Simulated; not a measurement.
InMe2(PH2) (C2H8InP). The state is a singlet with charge 0. Geometry PBE0-D4/def2-SVP; atoms count from 1.

```xyz
12

In   -0.092    0.013   -0.141
C    -1.095   -1.045    1.466
H    -0.718   -2.076    1.532
H    -2.175   -1.097    1.253
H    -0.949   -0.546    2.434
C     0.878    1.935    0.121
H     1.345    2.284   -0.810
H     1.650    1.860    0.903
H     0.138    2.681    0.450
P    -0.203   -0.985   -2.459
H     1.170   -0.708   -2.743
H     0.051   -2.317   -2.007
```

In the def2 sets In takes a core potential; there is no spin–orbit coupling.

(1) Estimate the Mulliken populations from the PBE0/def2-TZVP orbitals of the program.

(2) And the Mayer bond orders between heavy atoms (over 0.3)?

Answers

(1) 
| atom | charge (e) |
| --- | --- |
| In1 | 0.72 |
| C2 | -0.68 |
| H3 | 0.14 |
| H4 | 0.14 |
| H5 | 0.15 |
| C6 | -0.67 |
| H7 | 0.15 |
| H8 | 0.14 |
| H9 | 0.14 |
| P10 | -0.40 |
| H11 | 0.09 |
| H12 | 0.09 |
Mulliken values depend strongly on the basis.

(2) In1–C2 0.88 (2.17 Å); In1–C6 0.88 (2.17 Å); In1–P10 0.96 (2.53 Å).
